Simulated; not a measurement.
Values are calculated unless marked as measured or tabulated.
Hs2+, 106 electrons, occupied as [Rn] 5f14 6d4 7s1 7d1 (not the ground configuration).

Level of theory: scalar-relativistic Kohn-Sham, PBEsol, spin-unpolarised, spherical densities, finite nucleus; Fermi nuclear charge, rms radius 5.97 fm (estimated from 0.836 A^(1/3) + 0.57 fm) (a radial shooting solver on a logarithmic mesh with Libxc functionals).

Energy parts (eV):
part                       energy
total                 -1156862.44
kinetic                1485537.57
electron-nucleus      -3039903.18
Hartree                 414538.72
exchange-correlation    -17035.55

Orbitals (lengths in bohr, moments of r in powers of bohr; r(90%) holds 90 % of the orbital's charge):
orbital,occ.,eigenvalue (eV),r(90%),<r>
1s,2,-174097.1,0.0199,0.01051
2s,2,-34832.51,0.0696,0.04410
2p,6,-26850.90,0.0717,0.04359
3s,2,-9252.907,0.169,0.1147
3p,6,-7110.845,0.185,0.1232
3d,10,-5705.017,0.175,0.1133
4s,2,-2600.270,0.350,0.2450
4p,6,-1905.885,0.392,0.2720
4d,10,-1370.490,0.413,0.2808
4f,14,-857.9892,0.408,0.2679
5s,2,-663.9414,0.685,0.4873
5p,6,-435.3381,0.793,0.5601
5d,10,-244.1821,0.919,0.6368
5f,14,-68.9285,1.22,0.7994
6s,2,-130.6302,1.44,1.023
6p,6,-72.6598,1.83,1.279
6d,4,-28.2531,2.69,1.814
7s,1,-27.8071,3.41,2.400
7d,1,-8.7620,7.08,4.979

The highest occupied level is 7d at -8.762 eV. Summed over all electrons, <r^2> = 83.08 bohr^2, which gives a Langevin (diamagnetic) susceptibility term of -65.8 x 10^-6 cm^3/mol. The density falls to 0.001 e/bohr^3 at r = 4.84 bohr.

Time and hardware: the run behind this needed 0.22 s (wall time) on one thread (processor not recorded).
